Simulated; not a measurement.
## CH2NOSn (SMILES O=C=[N][SnH2]): the energy, rung by rung

CH2NOSn has 6 atoms, charge 0, and is taken as a doublet. As SMILES, `O=C=[N][SnH2]`. Geometry: optimised at PBE0/def2-SVP.

```xyz
6

O     1.6970   -2.1138    1.2060
C     1.0782   -1.2369    0.7351
N     0.4807   -0.3060    0.2632
Sn   -1.1165    0.5600   -0.6665
H    -0.4221    1.3049   -2.0634
H    -1.6752    1.7278    0.4794
```

Each level gives the dissociation energy of the H5–Sn4 bond into doublet H and singlet CHNOSn (shapes relaxed at PBE0/def2-SVP, no zero-point term) (eV). The values are calculated.

```tsv
level	kind	program	value (eV)	CPU time (all runs)
UHF/def2-SVP (core potential)	Hartree–Fock	unnamed code	1.53	2.3 s
USVWN5/def2-SVP (core potential)	LDA	unnamed code	2.00	2.4 s
UPBE/def2-SVP (core potential)	GGA	unnamed code	1.65	4.2 s
U-r2SCAN/def2-SVP (core potential)	meta-GGA	unnamed code	1.84	10 s
UB3LYP/def2-SVP (core potential)	global hybrid	unnamed code	1.68	6.2 s
U-wB97M-V/def2-SVP (core potential)	range-separated hybrid	unnamed code	1.83	27 s
UB2PLYP/def2-SVP (core potential)	double hybrid	unnamed code	1.70	8.3 s
RPA@PBE/def2-SVP (core potential)	RPA	unnamed code	1.69	10 s
```

Spin-orbit coupling, which can split open shells on such heavy atoms by tenths of an eV, is left out. The values span 1.53 to 2.00 eV. A fragment with an even electron count was run as a singlet and may have a lower triplet. Measured bond enthalpies also hold zero-point and thermal terms, a few tenths of an eV less. CPU times are rough (shared hosts, several kinds of processor and program).

Hardware for the timed runs behind this: one thread of Arm Neoverse V1. The machines were shared, and the program was a development build.
